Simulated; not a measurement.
Consider the redistribution: `[F][Zn][O][SiH3]` + `CC[SiH3]` → `C[CH2][Zn][F]` + disiloxane.

Program: an electronic-structure code. Geometries: PBE0-D4/def2-TZVP. ΔE: electronic, gas phase. CBS: MP2 limit from def2 TZ/QZ plus the TZ coupled-cluster correction, frozen cores. DFT in def2-TZVPP. B3LYP here is the variant with VWN-RPA as its local correlation; programs differ in this. HSE06 is defined as in plane-wave codes. Scalar relativity is left out up to krypton. Each species was taken in one conformer, which may not be the lowest.

| level | ΔE (kcal/mol) | difference from CCSD(T)/CBS |
| --- | --- | --- |
| LDA (SPW92) | -12.5 | -2.3 |
| PBE-D4 | -11.6 | -1.4 |
| BLYP-D4 | -13.2 | -3.0 |
| r2SCAN-D4 | -11.7 | -1.5 |
| B97M-V | -10.9 | -0.7 |
| PBE0-D4 | -11.1 | -0.9 |
| B3LYP-D4 | -12.8 | -2.6 |
| r2SCANh-D4 | -11.6 | -1.4 |
| r2SCAN0-D4 | -11.3 | -1.1 |
| HSE06-D4 | -11.0 | -0.8 |
| BHLYP-D4 | -12.2 | -2.0 |
| CAM-B3LYP-D4 | -12.4 | -2.2 |
| ωB97X-V | -10.5 | -0.3 |
| ωB97M-V | -11.8 | -1.6 |
| B2PLYP | -11.9 | -1.7 |
| PBE | -11.8 | -1.6 |
| revPBE | -11.6 | -1.4 |
| BLYP | -13.5 | -3.3 |
| r2SCAN | -11.8 | -1.6 |
| PBE0 | -11.2 | -1.0 |
| B3LYP | -13.1 | -2.9 |
| r2SCANh | -11.6 | -1.4 |
| r2SCAN0 | -11.4 | -1.2 |
| HSE06 | -11.1 | -0.9 |
| BHLYP | -12.3 | -2.1 |
| CAM-B3LYP | -12.5 | -2.3 |
| LC-ωPBE | -10.1 | 0.1 |
| HF/def2-SVP | -6.5 | 3.7 |
| MP2/def2-SVP | -5.9 | 4.3 |
| CCSD/def2-SVP | -5.4 | 4.8 |
| CCSD(T)/def2-SVP | -5.5 | 4.7 |
| HF/def2-TZVPP | -10.0 | 0.2 |
| MP2/def2-TZVPP | -11.2 | -1.0 |
| SCS-MP2/def2-TZVPP | -10.8 | -0.6 |
| CCSD/def2-TZVPP | -10.2 | 0.0 |
| HF/def2-QZVPP | -9.2 | 1.0 |
| SCS-MP2/def2-QZVPP | -10.5 | -0.3 |
| HF/CBS(def2) | -9.1 | 1.1 |
| MP2/CBS(def2) | -11.2 | -1.0 |
| CCSD/CBS(def2) | -10.1 | 0.1 |
| CCSD(T)/CBS | -10.2 | 0 |

Largest T1 diagnostic among the species: 0.017.

From BLYP to BHLYP (50 % exact exchange), in def2-TZVPP and without D4, ΔE moves by +1.3 kcal/mol. At CCSD(T), def2-SVP lies +4.7 kcal/mol from the extrapolated value and def2-TZVPP −0.0 kcal/mol.

Wall-clock times of runs on species here (7 to 11 atoms): CCSD(T)/def2-SVP single point (2 runs), 0.7 to 2.7 s each; PBE0-D4/def2-TZVPP single point (4 runs), 1.2 to 2.9 s each; CAM-B3LYP-D4/def2-TZVPP single point (4 runs), 1.4 to 3.5 s each; r2SCANh-D4/def2-TZVPP single point (4 runs), 2.1 to 5.5 s each; wB97M-V/def2-TZVPP single point (4 runs), 4.6 to 11 s each; PBE0-D4/def2-TZVP vibrational analysis (4 runs), 40 s to 1.7 min each. They ran on 2 to 4 threads of Arm Neoverse V1 or Arm Neoverse V2 (where recorded). Some hosts were shared with other jobs. The program was a development build.
